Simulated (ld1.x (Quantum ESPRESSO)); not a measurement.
## Cutoff test, Lr, TM

ld1.x (Quantum ESPRESSO) 7.5 input, shortened:

```
&input
   title='Lr', zed=103., rel=1, dft='PBE', iswitch=3,
   config='[Rn] 5f14 6d0 7s2 7p0'
 /
 &inputp
   pseudotype=2, tm=.true., lloc=0,
   nlcc=.false.
 /
4
6P  2  1   6.00   0.00  2.05  2.05  0.0
6D  3  2   0.00   0.00  3.30  3.30  0.0
5F  4  3  14.00   0.00  1.40  1.40  0.0
7S  1  0   2.00   0.00  2.70  2.70  0.0
 &test
   configts(1)='5f14 6p6 6d0 7s2 7p0'
 /
```

The pseudo-atom Hamiltonian at the reference potential is diagonalised in spherical Bessel functions j_l(qr) that vanish at 20 bohr, with q² up to the cutoff. All-electron valence levels (Ry): 6p -2.7732, 7p -0.4369, 6d -0.5895, 5f -1.4491, 7s -0.8431.

Q: How do the lowest levels (Ry) of each channel move with the cutoff, and are there ghosts?

A:

| cutoff (Ry) | p #1 | p #2 | p #3 | d #1 | d #2 | f #1 | s #1 | s #2 | Σ f·Δε (mRy) |
| --- | --- | --- | --- | --- | --- | --- | --- | --- | --- |
| 8 | -2.6232 | -0.4040 | -0.1251 | -0.5397 | -0.1395 | -0.0701 | -0.8384 | -0.2367 | 20216.3 |
| 18 | -2.7570 | -0.4078 | -0.1260 | -0.5895 | -0.1457 | -0.0701 | -0.8429 | -0.2379 | 19404.0 |
| 35 | -2.7728 | -0.4083 | -0.1261 | -0.5895 | -0.1457 | -0.0702 | -0.8431 | -0.2379 | 19307.6 |
| 55 | -2.7732 | -0.4083 | -0.1261 | -0.5895 | -0.1457 | -0.0706 | -0.8431 | -0.2379 | 19299.3 |
| 80 | -2.7732 | -0.4083 | -0.1261 | -0.5895 | -0.1457 | -0.7221 | -0.8431 | -0.2379 | 10178.4 |
| 120 | -2.7732 | -0.4083 | -0.1261 | -0.5895 | -0.1457 | -1.4132 | -0.8431 | -0.2379 | 503.0 |
| 200 | -2.7732 | -0.4083 | -0.1261 | -0.5895 | -0.1457 | -1.4489 | -0.8431 | -0.2379 | 3.2 |
| 350 | -2.7732 | -0.4083 | -0.1261 | -0.5895 | -0.1457 | -1.4491 | -0.8431 | -0.2379 | 0.0 |
| 400 | -2.7732 | -0.4083 | -0.1261 | -0.5895 | -0.1457 | -1.4491 | -0.8431 | -0.2379 | 0.0 |

Result: no extra level below or beside the all-electron valence levels (p, d, f, s tested); 10 mRy is reached at 160 Ry and 1 mRy at 260 Ry.

Its largest configuration-test error is -788 meV.

Run time: the calculation behind this took 4.4 s on one thread (processor not recorded).
